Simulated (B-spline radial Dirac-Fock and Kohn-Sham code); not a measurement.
X-ray scattering factor of I¹⁰⁺

System: the I¹⁰⁺ ion, 1s2 2s2 2p6 3s2 3p6 3d10 4s2 4p6 4d7.

Level of theory: configuration-average Dirac-Fock orbitals; a radial atomic solver. f₀ is the Fourier transform of the spherical electron density, S the Waller-Hartree incoherent function, and s = sin θ/λ.

```
s (Å⁻¹)      f₀       S
      0  43.000   0.000
    0.1  42.075   0.831
   0.12  41.681   1.177
   0.14  41.224   1.572
   0.17  40.431   2.243
   0.21  39.200   3.250
   0.26  37.442   4.621
   0.31  35.524   6.045
   0.38  32.732   8.019
   0.46  29.617  10.163
   0.56  26.131  12.646
   0.69  22.527  15.581
   0.84  19.559  18.559
   1.02  17.059  21.504
   1.24  14.644  24.289
   1.51  11.985  26.948
   1.84   9.251  29.557
   2.24   7.026  32.054
   2.73   5.600  34.362
   3.33   4.692  36.418
   4.05   3.838  38.158
   4.94   2.886  39.577
   6.01   2.062  40.597
```

f₀ starts at the number of electrons, 43, and has fallen to half at s ≈ 0.74 Å⁻¹. The sum of ⟨r²⟩ over the electrons is 12.81 bohr².

Values without a named source are computed, but for edge energies of neutral atoms, which are taken from tables.
